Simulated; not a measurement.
Ce2+, configuration [Kr] 4d10 4f2 5s1 5p6 6p1 (not the ground configuration). Method: Dirac Kohn-Sham, LDA (Slater exchange, Perdew-Wang correlation), spin-unpolarised, spherical densities, point nucleus; open shells fill j = l - 1/2 first; computed with a radial shooting solver on a logarithmic mesh with Libxc functionals.

Normalised radial functions P(r) = r R(r) (large component), r in bohr:

r	5s1/2	4f5/2
0.00187	0.0580	0.0000
0.002534	0.0732	0.0000
0.003434	0.0908	0.0000
0.004691	0.1108	0.0000
0.006358	0.1299	0.0000
0.008616	0.1450	0.0000
0.01177	0.1498	0.0000
0.01595	0.1350	0.0001
0.02162	0.0907	0.0003
0.02954	0.0080	0.0008
0.04003	-0.1015	0.0022
0.05425	-0.2054	0.0062
0.07412	-0.2384	0.0167
0.1005	-0.1301	0.0411
0.1361	0.1112	0.0932
0.186	0.3332	0.1949
0.2521	0.2737	0.3561
0.3416	-0.1204	0.5699
0.4667	-0.5016	0.7893
0.6325	-0.3514	0.9184
0.8572	0.3001	0.9091
1.162	0.8734	0.7746
1.587	0.9076	0.5649
2.151	0.5382	0.3518
2.915	0.1871	0.1783
3.983	0.0334	0.0672
5.397	0.0028	0.0176
7.315	0.0001	0.0026
9.993	0.0000	0.0002
13.54	0.0000	0.0000

5s1/2: eigenvalue -56.003 eV, 4 radial nodes at r = 0.0303, 0.120, 0.316, 0.756 bohr, <r> = 1.52 bohr, 90 % of the charge inside 2.18 bohr. 4f5/2: eigenvalue -19.704 eV, 0 radial nodes, <r> = 1.12 bohr, 90 % of the charge inside 1.94 bohr.

Time and hardware: the run behind this took 0.14 s of wall time on one thread (processor not recorded).
